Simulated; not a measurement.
Species: Zr38+. Configuration: [He]. Method: scalar-relativistic Kohn-Sham, LDA (Slater exchange, VWN5 correlation), spin-unpolarised, spherical densities, finite nucleus; Fermi nuclear charge, rms radius 4.2694 fm; computed with a radial shooting solver on a logarithmic mesh with Libxc functionals.

Normalised radial functions P(r) = r R(r), r in bohr:

| r | 2s | 2p |
|---|---|---|
| 0.002958 | 0.5181 | 0.0203 |
| 0.003585 | 0.6062 | 0.0287 |
| 0.004343 | 0.7051 | 0.0406 |
| 0.005221 | 0.8095 | 0.0565 |
| 0.006326 | 0.9267 | 0.0797 |
| 0.007665 | 1.0492 | 0.1121 |
| 0.009287 | 1.1714 | 0.1570 |
| 0.01116 | 1.2803 | 0.2158 |
| 0.01353 | 1.3737 | 0.2986 |
| 0.01639 | 1.4303 | 0.4095 |
| 0.01986 | 1.4295 | 0.5555 |
| 0.02406 | 1.3469 | 0.7435 |
| 0.02892 | 1.1674 | 0.9679 |
| 0.03505 | 0.8536 | 1.2494 |
| 0.04246 | 0.3984 | 1.5736 |
| 0.05145 | -0.1913 | 1.9235 |
| 0.06185 | -0.8489 | 2.2534 |
| 0.07494 | -1.5611 | 2.5459 |
| 0.0908 | -2.1942 | 2.7274 |
| 0.11 | -2.6244 | 2.7391 |
| 0.1333 | -2.7478 | 2.5440 |
| 0.1602 | -2.5419 | 2.1691 |
| 0.1942 | -2.0455 | 1.6426 |
| 0.2352 | -1.4077 | 1.0837 |
| 0.285 | -0.8080 | 0.6050 |
| 0.3426 | -0.3884 | 0.2864 |
| 0.4151 | -0.1410 | 0.1033 |
| 0.503 | -0.0377 | 0.0278 |

2s (empty): eigenvalue -5185.7 eV, 1 radial node at r = 0.0485 bohr, <r> = 0.150 bohr, 90 % of the charge inside 0.229 bohr. 2p (empty): eigenvalue -5052.9 eV, 0 radial nodes, <r> = 0.127 bohr, 90 % of the charge inside 0.204 bohr.

The run behind this needed 0.03 s of wall time on one thread (processor not recorded).
